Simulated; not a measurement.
Reaction (ligand exchange at the Al–C bond): `C#[C][AlH][CH3]` + NH₃ → `C#[C][AlH][NH2]` + CH₄

Gas-phase electronic energies from the program, PBE0-D4/def2-TZVP geometries. CBS: MP2 limit from def2 TZ/QZ plus the TZ coupled-cluster correction, frozen cores. This one scheme is used for every species. DFT in def2-TZVPP. HSE06 is defined as in plane-wave codes. One conformer a species, not always the lowest.

`C#[C][AlH][CH3]`:

Cartesian coordinates in Å:
```
C 0.342 0.620 -2.656
C 0.512 0.307 -1.498
Al 0.774 -0.187 0.331
C -0.773 -0.277 1.505
H 0.195 0.895 -3.676
H 2.254 -0.498 0.800
H -1.249 0.706 1.585
H -1.531 -0.952 1.095
H -0.525 -0.614 2.513
```

NH₃:

Z-matrix (Å, degrees):
```
N
H 1 1.013
H 1 1.013 2 107.1
H 1 1.013 2 107.1 3 -114.5
```

`C#[C][AlH][NH2]`:

```xyz
8

C    -0.573   -2.283   -0.863
C    -0.060   -1.257   -0.474
Al    0.782    0.343    0.133
N    -0.263    1.671    0.629
H    -1.025   -3.186   -1.205
H     2.348    0.505    0.201
H    -1.270    1.644    0.614
H     0.061    2.563    0.966
```

CH₄:

Cartesian coordinates in Å:
```
C 0.000 0.000 0.000
H 0.620 -0.326 -0.835
H -0.334 1.023 -0.173
H 0.580 -0.042 0.921
H -0.866 -0.655 0.086
```

```
         level  ΔE (kJ/mol)
   LDA (SPW92)       -101.7
      PBE-QIDH       -103.0
         HSE06        -99.3
MP2/def2-QZVPP       -106.6
```

**Question.** What does CCSD(T)/CBS give? (Estimate.)

**Answer.** The calculation gave: -103.9 kJ/mol. The listed levels differ from it by 2.2, 0.9, 4.6, -2.7 kJ/mol.

Largest T1 diagnostic among the species: 0.013.

In def2-TZVPP, CCSD(T) changes the Hartree–Fock value by +6.1 kJ/mol (the triples alone add +0.7 kJ/mol) and MP2 changes it by +4.0 kJ/mol. At CCSD(T), def2-SVP lies −8.2 kJ/mol from the extrapolated value and def2-TZVPP −0.9 kJ/mol.

CCSD(T)/CBS has its own doubt, a few kJ/mol and more with outer-core shells, so smaller differences from it don't rank the levels.

Wall-clock times of runs on species here (4 to 9 atoms): CCSD(T)/def2-SVP single point (4 runs), 0.2 to 2.2 s each on 2 threads; CCSD(T)/def2-TZVPP single point (4 runs), 0.55 to 41 s each on 2 threads, plus one NVIDIA H100 GPU for one of the runs; PBE0-D4/def2-TZVP relaxation (4 runs), 0.85 to 20 s each on 2 threads; PBE0-D4/def2-TZVP vibrational analysis (4 runs), 1.7 s to 1.9 min each on 2 threads. They ran on AMD EPYC 7R13 or Arm Neoverse V1 (where recorded). Some hosts and some GPUs were shared, and the program was a development build.
